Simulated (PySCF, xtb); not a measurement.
Al(OH)3(NH3) (AlH6NO3), SMILES N.[OH][Al]([OH])[OH] (of its parts, which are bonded in the computed structure), neutral, multiplicity 1.

GFN2-xTB in xtb at its own geometry gives an orbital gap of 8.05 eV and a dipole moment of 4.16 D.

Geometry optimised at PBE-D3(BJ)/def2-SVP. One conformer was computed; it need not be the lowest.

**Question.** What does PySCF with CAM-B3LYP/def2-TZVP give? (Estimate from the structure and the level; the computed values follow.)

**Answer.** gap 10.07 eV (levels -9.25 and 0.82 eV), dipole 2.70 D.
